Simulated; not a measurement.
All-electron atom: Ds in [Rn] 5f14 6d9 7s1 (a chosen configuration; the ground configuration is not known). Method: Dirac Kohn-Sham, PBE, spin-unpolarised, spherical densities, finite nucleus; open shells are shared between the two j in proportion to 2j + 1; Fermi nuclear charge, rms radius 6.05 fm (estimated from 0.836 A^(1/3) + 0.57 fm); computed with a radial shooting solver on a logarithmic mesh with Libxc functionals.

Normalised radial functions P(r) = r R(r) (large component), r in bohr:

r           5f5/2    5f7/2    6d3/2
0.000626   0.0000   0.0000   0.0000
0.001004   0.0000   0.0000   0.0001
0.001596   0.0000   0.0000   0.0002
0.002559   0.0000   0.0000   0.0005
0.004102   0.0000   0.0000   0.0015
0.006524   0.0001   0.0001   0.0042
0.01046    0.0007   0.0005   0.0120
0.01664    0.0035   0.0027   0.0321
0.02667    0.0159   0.0132   0.0788
0.04276    0.0644   0.0566   0.1557
0.068      0.2106   0.1929   0.1991
0.109      0.5125   0.4861   0.0499
0.1748     0.7310   0.7204  -0.2426
0.278      0.2327   0.2678  -0.0979
0.4457    -0.9037  -0.8525   0.3844
0.7088    -1.2561  -1.2512   0.0280
1.136     -0.6450  -0.6719  -0.7185
1.822     -0.1441  -0.1596  -0.7476
2.897     -0.0130  -0.0159  -0.3707
4.645     -0.0003  -0.0004  -0.0983
7.387     0.0000  0.0000  -0.0122

5f5/2: eigenvalue -57.916 eV, 1 radial node at r = 0.308 bohr, <r> = 0.745 bohr, 90 % of the charge inside 1.13 bohr. 5f7/2: eigenvalue -52.560 eV, 1 radial node at r = 0.314 bohr, <r> = 0.763 bohr, 90 % of the charge inside 1.16 bohr. 6d3/2: eigenvalue -7.302 eV, 3 radial nodes at r = 0.118, 0.304, 0.720 bohr, <r> = 1.84 bohr, 90 % of the charge inside 2.83 bohr.

Time and hardware: the run behind this needed 0.19 s (wall time) on one thread of AMD EPYC 7R43. The host was shared with other jobs, which can slow a run.
